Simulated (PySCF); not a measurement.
## Level dependence for `Ic1ncc[nH]1`, C3H3IN2

Cartesian coordinates in Å; atom numbers follow the order of the lines, from 1:
```xyz
9

I     2.650   -0.057    0.562
C     0.579    0.044    0.434
N    -0.147    1.115    0.567
C    -1.441    0.696    0.404
C    -1.483   -0.657    0.168
N    -0.172   -1.063    0.190
H    -2.276    1.392    0.465
H    -2.303   -1.347   -0.010
H     0.178   -2.003    0.055
```

Two-component X2C with spin–orbit coupling, PySCF, PBE0-D3(BJ)/def2-SVP geometry. At PBE/pcSseg-1 (x2c-TZVPall-2c with free s on I), spin–orbit X2C: σ(I, atom 1), ppm = 4674; σ(C2), ppm = 102.4; Vzz(I, atom 1), au = 12.510.

Q: How do these values move with PBE0/pcJ-1 (dyall-v2z on I), spin–orbit X2C; PBE0/pcJ-2 (dyall-v3z on I), spin–orbit X2C; B3LYP/pcJ-1 (dyall-v2z on I), spin–orbit X2C; BHandHLYP/pcJ-1 (dyall-v2z on I), spin–orbit X2C; KT2/pcJ-1 (dyall-v2z on I), spin–orbit X2C; PBE/pcJ-1 (dyall-v2z on I), spin–orbit X2C?

A: 
| level | σ(I, atom 1), ppm | σ(C2), ppm | Vzz(I, atom 1), au | basis functions |
| --- | --- | --- | --- | --- |
| PBE0/pcJ-1 (dyall-v2z on I), spin–orbit X2C | 4829 | 107.1 | 12.956 | 286 |
| PBE0/pcJ-2 (dyall-v3z on I), spin–orbit X2C | 4824 | 100.9 | 12.701 | 500 |
| B3LYP/pcJ-1 (dyall-v2z on I), spin–orbit X2C | 4715 | 103.1 | 13.079 | 286 |
| BHandHLYP/pcJ-1 (dyall-v2z on I), spin–orbit X2C | 4874 | 108.4 | 13.478 | 286 |
| KT2/pcJ-1 (dyall-v2z on I), spin–orbit X2C | 4766 | 119.2 | 12.342 | 286 |
| PBE/pcJ-1 (dyall-v2z on I), spin–orbit X2C | 4693 | 103.7 | 12.571 | 286 |

σ(I, atom 1), ppm: from 4674 (PBE/pcSseg-1 (x2c-TZVPall-2c with free s on I), spin–orbit X2C) to 4874 (BHandHLYP/pcJ-1 (dyall-v2z on I), spin–orbit X2C). σ(C2), ppm: from 100.9 (PBE0/pcJ-2 (dyall-v3z on I), spin–orbit X2C) to 119.2 (KT2/pcJ-1 (dyall-v2z on I), spin–orbit X2C). Vzz(I, atom 1), au: from 12.342 (KT2/pcJ-1 (dyall-v2z on I), spin–orbit X2C) to 13.478 (BHandHLYP/pcJ-1 (dyall-v2z on I), spin–orbit X2C).

Run times: 7 timed runs behind this (inputs of 9 atoms) took 53 s to 9.3 min of wall time each (median 3.2 min), on 1 to 2 threads of various Arm Neoverse and Intel Xeon processors. Of these: KT2/pcJ-1 I:dyall-v2z NMR shielding, 53 s on one thread; PBE/pcJ-1 I:dyall-v2z NMR shielding, 65 s on one thread; B3LYP/pcJ-1 I:dyall-v2z NMR shielding, 3.2 min on one thread; BHandHLYP/pcJ-1 I:dyall-v2z NMR shielding, 3.8 min on one thread; PBE0/pcJ-1 I:dyall-v2z NMR shielding, 3.8 min on one thread; PBE0/pcJ-2 I:dyall-v3z NMR shielding, 9.3 min on 2 threads. This isn't a like-for-like benchmark. The hosts were shared, so the times are rough.
